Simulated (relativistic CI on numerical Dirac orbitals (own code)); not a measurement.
Computed by Dirac-Coulomb-Breit CI, orbitals from a KLI potential per configuration, model QED (radiative potential, 1s self-energy scaled to tabulated hydrogen-like ionisation energies), unscaled Slater integrals (own radial code, finite nucleus).

CI space (outside the closed core [Ar] 3d10): 4s²4p⁶4d¹⁰4f², 4s²4p⁶4d⁹4f³, 4s²4p⁵4d¹⁰4f³, 4s²4p⁶4d¹⁰4f5s, 4s²4p⁶4d¹⁰4f5p, 4s4p⁶4d¹⁰4f³, 4s²4p⁶4d¹⁰5s², 4s²4p⁶4d⁹4f²5s, 4s²4p⁶4d¹⁰4f5d, 4s²4p⁶4d¹⁰5s5p, 4s²4p⁶4d⁹4f²5p, 4s²4p⁶4d¹⁰4f5f, 4s²4p⁶4d¹⁰4f5g, 4s²4p⁶4d¹⁰5p5d, 4s²4p⁶4d¹⁰4f6s, 4s²4p⁵4d¹⁰4f²5s, 4s²4p⁶4d¹⁰4f6p, 4s²4p⁶4d¹⁰4f6d, 4s²4p⁶4d¹⁰4f6f, 4s4p⁶4d¹⁰4f5s², 4s²4p⁶4d¹⁰4f7s, 4s4p⁶4d¹⁰4f²5s, 4s²4p⁶4d¹⁰4f7p, 4s4p⁶4d¹⁰4f5p², 4s²4p⁶4d¹⁰5p², 4s²4p⁶4d⁹5s5p², 4s²4p⁶4d¹⁰5s5d, 4s²4p⁶4d⁹5s²5d, 4p⁶4d¹⁰4f⁴, 4p⁶4d⁹4f⁵, 4p⁵4d¹⁰4f⁵, 4p⁶4d⁹4f⁴5s, 4s²4p⁶4d¹⁰5d², 4s²4p⁶4d⁹5s5d², 4p⁶4d¹⁰4f²5s², 4p⁶4d⁹4f³5s², 4p⁵4d¹⁰4f³5s², 4p⁶4d¹⁰4f5s²5p. Double excitations out of closed p, d and f shells are left out; levels of such configurations are missing from the list, as are those of other unlisted configurations, and high levels can miss mixing partners. These lack a partner that the ground configuration has and come out too high: 4s²4p⁶4d⁹4f²5p, 4s²4p⁵4d¹⁰4f²5s.

At this charge energies of transitions that change n are usually good to better than 1 %, and those within a shell (Δn = 0) to a few per cent.

Outline of the computed level scheme of Fm LIII. Lowest level of each configuration: 4s²4p⁶4d¹⁰4f² ³H4 at 0.000 eV; 4s²4p⁶4d⁹4f³ ⁵H°4 at 330.373 eV.

Some strong electric-dipole decays among the lowest 45 levels: 4s²4p⁶4d⁹4f³ ⁵I°6 → 4s²4p⁶4d¹⁰4f² ³H5 (4.5e+09 s⁻¹).

LS names give the leading component of a level, which can be under half, so a name can repeat, a term be missing and a line seem to break the LS rules.

Cost: the calculation behind this needed 22 s of wall time on one thread of Intel Xeon Platinum 8259CL (Skylake/Cascade Lake). The host was shared, so the time is rough.
